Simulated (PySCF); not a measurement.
B(H)(Cl)2(HNMe2) (C₂H₈BCl₂N), SMILES CNC.ClBCl (of its parts, which are bonded in the computed structure), neutral, multiplicity 1. Atoms are numbered in the order given.

```xyz
14

B      0.7371     0.0654     0.0722
H      1.8175    -0.4647    -0.0759
Cl     0.5908     0.8563     1.7318
Cl     0.3063     1.1799    -1.3275
C     -0.1710    -2.0331    -1.0839
N     -0.3554    -1.1433     0.0738
C     -1.7533    -0.6959     0.2151
H     -0.8796    -2.8726    -1.0431
H     -0.3355    -1.4436    -1.9949
H      0.8604    -2.4056    -1.0883
H     -0.1072    -1.6572     0.9239
H     -2.4250    -1.5626     0.2882
H     -2.0077    -0.0867    -0.6607
H     -1.8259    -0.0718     1.1137
```

The structure is a stationary point at PBE0-D3(BJ)/def2-SVP. The structure was generated by enumeration; whether it is a known compound was not checked.

Computed with HF/def2-TZVP run with PySCF.

ESP charges are fitted to the potential on shells at 1.4 to 2.0 van der Waals radii. Atomic charges (e):

```csv
atom,Mulliken,ESP fit
B1,0.12,0.09
H2,-0.05,-0.07
Cl3,(withheld),-0.28
Cl4,(withheld),-0.24
C5,-0.27,-0.37
N6,(withheld),0.02
C7,-0.27,-0.40
H8,(withheld),0.15
H9,(withheld),0.16
H10,(withheld),0.16
H11,0.24,0.29
H12,(withheld),0.15
H13,(withheld),0.18
H14,(withheld),0.16
```

**Question.** Complete the blanks. (The exact figures need the calculation; the answer reports its results.)

**Answer.** 
- Cl3, Mulliken: -0.30
- Cl4, Mulliken: -0.30
- N6, Mulliken: -0.05
- H8, Mulliken: 0.13
- H9, Mulliken: 0.16
- H10, Mulliken: 0.15
- H12, Mulliken: 0.12
- H13, Mulliken: 0.16
- H14, Mulliken: 0.17

Computed Mayer and Wiberg (Löwdin basis) orders of the bonds:
```
bond    Mayer  Wiberg
------  -----  ------
B1–H2    1.00    0.90
B1–Cl3   1.03    1.84
B1–Cl4   1.03    1.84
B1–N6    0.77    0.99
C5–N6    0.92    1.20
N6–C7    0.91    1.19
C5–H8    0.98    0.92
C5–H9    0.97    0.91
C5–H10   0.97    0.91
N6–H11   0.91    0.79
C7–H12   0.98    0.92
C7–H13   0.97    0.91
C7–H14   0.97    0.91
```
